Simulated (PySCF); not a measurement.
The PySCF input:
```python
from pyscf import gto, scf
from pyscf.geomopt import geometric_solver
from pyscf.hessian import thermo

mol = gto.Mole()
mol.atom = '''
    C     1.465227   -0.292268    0.037639
    C    -0.115412    0.016776    0.018971
    F    -0.614576   -0.765087   -0.907705
    F    -0.222140    1.277189   -0.326237
    F    -0.653374   -0.210810    1.181389
    H     1.532306   -1.360507    0.288176
    H     1.870565    0.399831    0.789372
    H     1.909046   -0.097995   -0.944239
'''
mol.basis = 'sto-3g'
mol.charge = 1
mol.spin = 1
mol.verbose = 3
mol.build()

def method(m):
    mf = scf.UHF(m)
    return mf

conv, mol_eq = geometric_solver.kernel(method(mol), maxsteps=100, convergence_set='GAU_TIGHT')
print('optimisation converged:', conv)
print(mol_eq.tostring(format='xyz'))
mf = method(mol_eq)
mf.kernel()
hess = mf.Hessian().kernel()
freq = thermo.harmonic_analysis(mf.mol, hess)
print('frequencies / cm-1', freq['freq_wavenumber'].round(1))
th = thermo.thermo(mf, freq['freq_au'], 298.15, 101325)
thermo.dump_thermo(mf.mol, th)
```

Q: What number of basis functions does HF/STO-3G, optimisation and frequencies (PySCF) give?

A: 28

Q: Estimate the HOMO energy that HF/STO-3G, optimisation and frequencies returns for this input.

A: -18.64 eV

Q: What is the computed total energy at the end of the optimisation (HF/STO-3G, optimisation and frequencies)?

A: -370.3412 Eh

Q: What is the computed harmonic frequencies (imaginary ones negative) (HF/STO-3G, optimisation and frequencies)?

A: 136, 253, 253, 462, 502, 502, 699, 856, 856, 1038, 1417, 1561, 1561, 1607, 1607, 3490, 3738, 3738 cm⁻¹

These values belong to the state on which the SCF converged, which isn't shown to be the lowest.
